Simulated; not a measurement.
The actinium ion Ac+, 88 electrons, occupied as [Hg] 6p5.5 7s2 6d0.5 (fractional occupations, a model configuration). Calculated with a radial shooting solver on a logarithmic mesh with Libxc functionals: scalar-relativistic Kohn-Sham, MS2 meta-GGA, spin-polarised, spherical densities, finite nucleus; open shells are filled with parallel spins first (spin-orbit coupling, left out, can overturn this in heavy ions); meta-GGA in the generalised Kohn-Sham scheme; Fermi nuclear charge, rms radius 5.6697 fm.

Normalised radial functions P(r) = r R(r), r in bohr:

```
   r/bohr * 6p up, o 6p down (the largest magnitude, 0.82, reaches the edge; | marks zero, & curves that meet)
 0.001245                             &
 0.001997                             &
 0.003227                             &
 0.005173                             |&
  0.00836                             | &
   0.0134                             |  &
  0.02166                             |   &
  0.03473                             |    &
  0.05567                             |&
  0.08997                        &    |
   0.1442                        &    |
   0.2331                             |       &
   0.3737                             |   &
   0.6039               &             |
   0.9682                             |&
    1.552                             |                          &
    2.509                             |                  &
    4.022                             |   &
      6.5                             &
    10.42                             &
```

6p up: eigenvalue -28.341 eV, 4 radial nodes at r = 0.0622, 0.177, 0.411, 0.951 bohr, <r> = 1.95 bohr, 90 % of the charge inside 2.80 bohr. 6p down: eigenvalue -27.710 eV, 4 radial nodes at r = 0.0622, 0.177, 0.411, 0.950 bohr, <r> = 1.94 bohr, 90 % of the charge inside 2.80 bohr.

The calculation behind this took 0.51 s (wall time) on one thread (processor not recorded).
